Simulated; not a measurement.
Reaction (formal exchange of groups at the Al–H bond): `C#[C][AlH][CH3]` + `C#CN` → `C#[C][Al]([CH3])[C]#C` + NH₃

Isolated molecules relaxed with PBE0-D4/def2-TZVP; ΔE leaves out vibrations. CCSD(T)/CBS adds triple-zeta CCSD(T) − MP2 to the extrapolated MP2 energy (def2 sets, frozen cores). This one scheme is used for every species. DFT in def2-TZVPP. B3LYP here is the variant with VWN-RPA as its local correlation; programs differ in this. HSE06 is defined as in plane-wave codes. Each species was taken in one conformer, which may not be the lowest.

CCSD(T)/CBS gives -1.38 eV.

(1) Another level gave -1.35 eV. Which?
A. RPA@PBE/def2-TZVPP
B. PBE/def2-TZVPP
C. B3LYP-D4/def2-TZVPP
D. HSE06-D4/def2-TZVPP

Largest T1 diagnostic among the species: 0.013.

Answers

(1) A. RPA@PBE/def2-TZVPP -1.35, B3LYP-D4 -1.20, PBE -1.09, HSE06-D4 -1.14 eV.

In def2-TZVPP, CCSD(T) changes the Hartree–Fock value by −0.13 eV (the triples alone add −0.02 eV) and MP2 changes it by −0.16 eV. Leaving LDA and LC-ωPBE aside and taking each functional with its dispersion term where it has one, the values, not all of them listed here, spread over 0.16 eV, from B2PLYP to PBE-D4. LDA lies +0.17 eV from PBE without D4.

CCSD(T)/CBS has its own doubt, a few kJ/mol and more with outer-core shells, so smaller differences from it don't rank the levels.

Wall times of runs on species here (4 to 11 atoms): HSE06-D4/def2-TZVPP single point, 0.6 s on 2 threads; PBE0-D4/def2-TZVP vibrational analysis (4 runs), 7.5 s to 3 min each on 2 to 4 threads. They ran on AMD EPYC 7R13 or Arm Neoverse V1 (where recorded). Some hosts were shared, so the times are rough. The program was a development build.
